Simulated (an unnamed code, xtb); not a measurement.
# C6H8ClO+: 3 structures ranked

3 gas-phase structures of C6H8ClO+, from a drawn sample of its isomers (lower ones may exist). Each was relaxed with GFN2-xTB:

A. `CO[C+]1C=CC[C@@H]1Cl`, a singlet
B. `C[C@]1(Cl)[CH+]C=COC1`, a singlet
C. `C=C[C@H](Cl)CCC#[O+]`, a singlet

Question: Make a reasoned guess at their ranking by r2SCAN-D4/def2-SVP single-point energy.

Answer: Calculated order at r2SCAN-D4/def2-SVP: A (0.0), B (3.0), C (22.6) kcal/mol.

Energies above the lowest of each column, in kcal/mol; the last columns are at PBE0-D3(BJ)/def2-SVP geometries:

```
structure  GFN2-xTB  HF/STO-3G  r2SCAN-D4/def2-SVP  PBE0-D3(BJ)/def2-SVP  CCSD(T)/def2-SVP + ΔMP2/def2-TZVPP
        A       0.0        0.0                 0.0                   0.0                                 0.0
        B       4.9        8.7                 3.0                   3.7                                 2.8
        C      32.6       52.1                22.6                  23.2                                14.0
```

Every level run on A puts it lowest or level with the lowest. Flexible structures stand in one conformer each, not always the lowest. ΔMP2 is the change of the MP2 energy from the smaller to the larger basis.

Programs: unnamed code, xtb 6.7.1.

Wall times with 16 atoms in the input: unnamed code (15 runs), 0.24 to 50 s each. They ran on 4 threads of Arm Neoverse V1. The hosts were shared with other jobs. The unnamed code was a development build.
